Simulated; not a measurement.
Species: Nd2+. Configuration: [Xe] 4f4 (the NIST ground configuration). All-electron calculation, scalar-relativistic Kohn-Sham, LDA (Slater exchange, Perdew-Wang correlation), spin-polarised, spherical densities, finite nucleus; open shells are filled with parallel spins first (spin-orbit coupling, left out, can overturn this in heavy ions); Fermi nuclear charge, rms radius 4.9123 fm. Program: a radial shooting solver on a logarithmic mesh with Libxc functionals.

Normalised radial functions P(r) = r R(r), r in bohr:

r,5p down
0.002219,0.0030
0.002936,0.0048
0.003885,0.0078
0.00514,0.0125
0.006801,0.0199
0.008998,0.0314
0.01191,0.0486
0.01575,0.0731
0.02084,0.1058
0.02758,0.1449
0.03649,0.1833
0.04828,0.2050
0.06388,0.1856
0.08452,0.1000
0.1118,-0.0536
0.148,-0.2234
0.1958,-0.2970
0.2591,-0.1652
0.34,0.1390
0.4499,0.4158
0.5953,0.3752
0.7876,-0.0388
1.042,-0.5637
1.379,-0.8610
1.824,-0.8020
2.414,-0.5180
3.194,-0.2302
4.226,-0.0656
5.592,-0.0107

5p down: eigenvalue -34.306 eV, 3 radial nodes at r = 0.102, 0.303, 0.772 bohr, <r> = 1.73 bohr, 90 % of the charge inside 2.53 bohr.

The calculation behind this took 0.22 s of wall time on one thread of Arm Neoverse V2. The host was shared with other jobs, which can slow a run.
